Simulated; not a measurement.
Relaxations of different proposals for one formula. HfH3. Multiplicity 2 throughout.

Calculation: PBE/def2-TZVP with def2 ECPs, unrestricted.

```json
[
 {"": "A", "start": "pyramidal, angles summing to 284°", "first stationary point": "minimum", "final structure": "same bonds, pyramidal, angles summing to 353°", "point group": "C3v", "ΔE (kcal/mol)": "0.0"},
 {"": "B", "start": "T-shaped", "first stationary point": "first-order saddle (D3h; trigonal planar; against the end: another conformation or arrangement)", "final structure": "same bonds, pyramidal, angles summing to 352°", "point group": "C3v", "ΔE (kcal/mol)": "0.0"},
 {"": "C", "start": "trigonal planar", "first stationary point": "first-order saddle (D3h; trigonal planar; against the end: another conformation or arrangement)", "final structure": "same bonds, pyramidal, angles summing to 352°", "point group": "C3v", "ΔE (kcal/mol)": "0.0"}
]
```

A symmetric start tends to keep its symmetry and may stop on a saddle point; such points were followed down their imaginary modes. ΔE is the electronic energy of the final structure above the lowest one found. Bonds are judged by distance (1.2 times the sum of covalent radii, 1.32 for bridging hydrogen, 1.5 where pieces are held stiffly; atoms across a flat four-ring of two O, N, S or halogen bridges, and doubly bridged s-block atoms, are not joined). These are local relaxations, not a global search.
Spin–orbit coupling is left out, which matters for heavy atoms. The multiplicity was held at 2; other spin states were not compared, and one may lie lower.
